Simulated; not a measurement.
`C=[N][GeH2][NH2]` + `C[SiH](F)[SeH]` → `C=[N][GeH2][CH3]` + `N[SiH](F)[SeH]`  (redistribution)

Calculated with an electronic-structure code (gas phase, PBE0-D4/def2-TZVP geometries, no zero-point term in ΔE). CCSD(T)/CBS adds triple-zeta CCSD(T) − MP2 to the extrapolated MP2 energy (def2 sets, frozen cores). DFT in def2-TZVPP. B3LYP here is the variant with VWN-RPA as its local correlation; programs differ in this. For Ge, Se outer-core shells are correlated without core-valence functions, which leaves a few kJ/mol of doubt a bond. Scalar relativity is left out up to krypton. One conformer a species, not always the lowest.

| level | ΔE (kJ/mol) | difference from CCSD(T)/CBS |
| --- | --- | --- |
| PBE-D4 | -36.2 | 4.3 |
| r2SCAN-D4 | -39.4 | 1.1 |
| PBE0-D4 | -38.7 | 1.8 |
| B3LYP-D4 | -40.1 | 0.4 |
| B2PLYP | -39.7 | 0.8 |
| SCS-MP2/def2-TZVPP | -39.5 | 1.0 |
| CCSD(T)/def2-TZVPP | -39.3 | 1.2 |
| HF/def2-QZVPP | -41.3 | -0.8 |
| MP2/CBS(def2) | -41.8 | -1.3 |
| CCSD/CBS(def2) | -41.6 | -1.1 |
| CCSD(T)/CBS | -40.5 | 0 |

Largest T1 diagnostic among the species: 0.012.

CCSD(T)/CBS has its own doubt, a few kJ/mol and more with outer-core shells, so smaller differences from it don't rank the levels.

Wall-clock times of runs on species here (8 to 11 atoms): PBE-D4/def2-TZVPP single point (4 runs), 1.4 to 2.2 s each; CCSD(T)/def2-TZVPP single point (4 runs), 43 s to 2.4 min each. They ran on 4 threads of various Arm Neoverse and Intel Xeon processors (where recorded). Some hosts were shared, and the program was a development build.
